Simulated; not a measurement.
Reactions of C$_{2}$H$_{7}$GeN, SMILES `C=C[NH][GeH3]`.

Gas-phase electronic energies from the program, PBE0-D4/def2-TZVP geometries. CCSD(T)/CBS is the MP2 limit (def2-TZVPP, def2-QZVPP) plus CCSD(T) − MP2 in def2-TZVPP, frozen cores. This one scheme is used for every species, atoms too. DFT in def2-TZVPP. Open shells (•) are unrestricted, without spin–orbit coupling. Spin–orbit coupling would lower the free atoms: a little for C; clearly for Ge. For Ge outer-core shells are correlated without core-valence functions, so the limit isn't a true one: a few kJ/mol of doubt a bond, and 10 to 20 or more in all where bonds break to atoms. Scalar relativity is left out up to krypton. One conformer a species, not always the lowest.

| reaction | CCSD(T)/CBS(def2) (kJ/mol) |
| --- | --- |
| `C=C[NH][GeH3]` + `C#CCO` → `C#CCOC=C` + `[NH2][GeH3]` | 12 |
| `C=C[NH][GeH3]` → 2 C• + Ge• + 7 H• + N• | ? |
| `C=C[NH][GeH3]` + `CCN` → `C=CNCC` + `[NH2][GeH3]` | -6 |
| `C=C[NH][GeH3]` → `C[C](=N)[GeH3]` | 11 |

Task: Fill in the missing values. (Estimate.)

Result: Computed: `C=C[NH][GeH3]` → 2 C• + Ge• + 7 H• + N•: +3854.6 kJ/mol.

Largest T1 diagnostic: 0.013, for `C#CCOC=C`.

Wall times of runs on species here: PBE0-D4/def2-TZVP vibrational analysis (5 runs), 38 s to 2.8 min each. They ran on 2 to 4 threads of Arm Neoverse V1 (where recorded). Some shared hosts; development build.
